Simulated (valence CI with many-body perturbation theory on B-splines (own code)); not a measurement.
Results of a calculation; reference values are marked as such.
## Sensitivity of CI+MBPT for Fm³⁷⁺

Method: valence CI with perturbative core correlation (CI+MBPT): three valence electrons over a frozen Dirac-Fock core [Kr] 4d10 4f14, a basis of 6 s, 6 p, 5 d, 3 f, 1 g functions for each j, with the one-electron correlation potential Σ1, the two-electron term Σ2, the three-electron term Σ3, Breit, model QED; selected CI, second order for the rest, scaled by the run's own slope (own B-spline code, finite nucleus).

The last digits are not significant, and no measured levels were compared; by estimate large intervals hold to a few tenths of a per cent, small ones and those within an open d or f shell to about a per cent. The list stops below the first excitations out of the core.

The reference run has the lowest level (5s^2 5p1/2) J=1/2 and an ionisation energy of 1431.66 eV. Its largest variational space holds 1873 state functions.

Levels are named by their leading jj configuration (3d3/2^4 stands for four electrons in 3d with j = 3/2), which in mixed levels can hold well under half, so a name can repeat and another be missing. Letters in brackets count levels of one name in rising energy.

Changed runs:
A. scale of Σ2 1 → 0
B. cutoff of virtual states (hartree) 20000 → 5340; three-electron term on → off
C. factor on the speed of light 1 → 100; QED terms on → off
D. highest l in the core sums 6 → 2 (bad on purpose)

Excitation energies of the reference run in cm⁻¹, and shifts in cm⁻¹:

```json
{"Level": "(5s 5p1/2^2) J=1/2", "Reference": "683649", "A": "-1232", "B": "+30", "C": "-219717", "D": "-766"}
{"Level": "(5s^2 5p3/2) J=3/2", "Reference": "1018970", "A": "-2479", "B": "-77", "C": "-1018904", "D": "-5083"}
{"Level": "(5s 5p1/2 5p3/2) J=3/2 [a]", "Reference": "1622580", "A": "-9770", "B": "-157", "C": "-1158622", "D": "-11585"}
{"Level": "(5s 5p1/2 5p3/2) J=5/2", "Reference": "1673260", "A": "-6177", "B": "-105", "C": "", "D": "-8237"}
{"Level": "(5s 5p1/2 5p3/2) J=3/2 [b]", "Reference": "1737190", "A": "+410", "B": "-19", "C": "-1183633", "D": "-2185"}
{"Level": "(5s 5p1/2 5p3/2) J=1/2", "Reference": "1743150", "A": "+4603", "B": "-50", "C": "", "D": "+1858"}
{"Level": "Ionisation energy (eV)", "Reference": "1431.66", "A": "-0.41", "B": "+0.021", "C": "-152.52", "D": "-2.34"}
```

A blank means that the level has no clear partner in that run.

Run times: 5 timed runs behind this needed 27 to 72 s of wall time each (median 68 s), on one thread of Arm Neoverse V1. The hosts were shared, so the times are rough.
